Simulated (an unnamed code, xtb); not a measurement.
One start relaxed at several levels (xtb for GFN2-xTB, else the unnamed code in def2-TZVP; the unnamed code runs restricted): H4O3Si3, drawn as O=[Si]1O[SiH2]O[SiH2]1.

```xyz
10

Si     0.4787    -0.8950     0.9667
Si    -1.5734    -0.3624     0.4212
O     -1.2373     0.6678    -0.9080
Si     0.4645     0.7567    -1.2821
O      1.3610    -0.4923    -0.4631
O     -2.6640     0.0111     1.4885
H      0.9413    -0.0560     2.0820
H      0.5976    -2.3279     1.2738
H      0.6549     0.6343    -2.7346
H      0.9767     2.0636    -0.8445
```
Charge 0, spin multiplicity 1.

Bonds are judged by distance (1.2 times the sum of covalent radii, 1.32 for bridging hydrogen, 1.5 where pieces are held stiffly; atoms across a flat four-ring of two O, N, S or halogen bridges, and doubly bridged s-block atoms, are not joined).

```
level     first stationary point  lowering from it (kcal/mol)  final structure  point group  O–Si bonds (Å)  Si–Si bonds (Å)  Si–H bonds (Å)  lowest mode (cm⁻¹)  rough cost (core-s, shared machine)
--------  ----------------------  ---------------------------  ---------------  -----------  --------------  ---------------  --------------  ------------------  -----------------------------------
GFN2-xTB                 minimum                          0.0       same bonds           Cs  1.508 to 1.646            2.307  1.449 to 1.465                  86                                    -
PBE                      minimum                          0.0       same bonds           Cs  1.532 to 1.679            2.368  1.487 to 1.492                  96                                  400
PBE0                     minimum                          0.0       same bonds           Cs  1.512 to 1.661            2.356  1.477 to 1.482                 102                                  600
```

PBE: Another start of this set ends 4.97 kcal/mol lower at this level (bonds 1 H–O, 3 H–Si, 5 O–Si, 1 Si–Si; C1).
PBE0: Another start of this set ends 6.23 kcal/mol lower at this level (bonds 1 H–O, 3 H–Si, 5 O–Si, 1 Si–Si; C1).
